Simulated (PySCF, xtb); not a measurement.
1,2,2-trisilylethylsilane (C2H14Si4), SMILES [SiH3]C([SiH3])C([SiH3])[SiH3].

xtb with GFN2-xTB at its own geometry gives an orbital gap of 4.64 eV and a dipole moment of 0.27 D.

Geometry optimised at ωB97X-D3(BJ)/def2-SVP. One conformer was computed; it need not be the lowest.

Task: What does M06-2X/def2-TZVP run with PySCF give? (The exact figures need the calculation; the answer reports its results.)

Result: gap 9.60 eV (levels -9.04 and 0.56 eV), dipole 0.67 D.
